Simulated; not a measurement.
Start from `C#C[Si](C)(C)Cl` and change one atom or group to get `C[Si](C)(C)Cl`.

PBE0-D4/def2-TZVP geometries, multiplicity 1.

```csv
property,`C#C[Si](C)(C)Cl`
size of the dipole moment (ωB97M-V/def2-TZVPP) / D,2.00
LUMO energy (PBE/def2-TZVPP) / eV,-1.15
size of the dipole moment (PBE/def2-TZVPP) / D,1.95
HOMO–LUMO gap (PBE0/def2-TZVPP) / eV,8.00
HOMO energy (ωB97M-V/def2-TZVPP) / eV,-10.44
LUMO energy (B3LYP/def2-TZVPP) / eV,-0.40
```

Problem. What does the change do to each property? (An estimate is asked.)

Solution. The program gave:
| property | `C[Si](C)(C)Cl` | shift |
| --- | --- | --- |
| size of the dipole moment (ωB97M-V/def2-TZVPP) / D | 2.14 | 0.14 |
| LUMO energy (PBE/def2-TZVPP) / eV | 0.15 | 1.30 |
| size of the dipole moment (PBE/def2-TZVPP) / D | 2.11 | 0.16 |
| HOMO–LUMO gap (PBE0/def2-TZVPP) / eV | 9.23 | 1.23 |
| HOMO energy (ωB97M-V/def2-TZVPP) / eV | -10.58 | -0.14 |
| LUMO energy (B3LYP/def2-TZVPP) / eV | 0.57 | 0.97 |

With PBE0 the HOMO falls by 0.13 eV and the LUMO rises by 1.10 eV, so the gap widens by about 1.23 eV. PBE moves the HOMO by -0.03 eV and ωB97M-V by -0.14 eV. Dipoles are sizes alone; their direction can turn.

B3LYP here is the variant with VWN-RPA as its local correlation; programs differ in this.

Positive LUMOs are unbound, so they and the gaps depend on the basis.

Wall-clock times of runs on species here (13 to 14 atoms): PBE0-D4/def2-TZVPP single point (2 runs), 2.3 to 4.8 s each on 2 to 4 threads, plus one NVIDIA H100 GPU for one of the runs; PBE0-D4/def2-TZVP vibrational analysis, 4.7 min on 4 threads. They ran on AMD EPYC 7R13 or Arm Neoverse V1. The hosts and some GPUs were shared, and the program was a development build.
